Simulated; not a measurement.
Reaction (substitution at a C–O bond): `[SiH3]OCS` + `CCN` → `CCNCS` + `O[SiH3]`

Gas-phase electronic energies from the program, PBE0-D4/def2-TZVP geometries. CCSD(T)/CBS is the MP2 limit (def2-TZVPP, def2-QZVPP) plus CCSD(T) − MP2 in def2-TZVPP, frozen cores. Functionals use def2-TZVPP. Each species was taken in one conformer, which may not be the lowest.

(1) Is it downhill or uphill in electronic energy at CCSD(T)/CBS, and by how much? (An estimate is asked.)

(2) What do these levels give: PBE-D4, PBE0-D4, MP2/def2-TZVPP, CCSD/def2-TZVPP, CCSD(T)/def2-TZVPP, HF/def2-QZVPP? (Best estimate.)

Largest T1 diagnostic among the species: 0.012.

Results:

(1) The calculation gave: Downhill: ΔE = -0.30 eV.

(2) The calculation gave: PBE-D4 -0.25, PBE0-D4 -0.28, MP2/def2-TZVPP -0.34, CCSD/def2-TZVPP -0.28, CCSD(T)/def2-TZVPP -0.29, HF/def2-QZVPP -0.19 eV.

In def2-TZVPP, CCSD(T) changes the Hartree–Fock value by −0.09 eV (the triples alone add −0.01 eV) and MP2 changes it by −0.14 eV.

Wall-clock times of runs on species here: PBE0-D4/def2-TZVP vibrational analysis (3 runs), 22 to 97 s each. They ran on 2 threads of Intel Xeon Platinum 8581C (where recorded). Some shared hosts; development build.
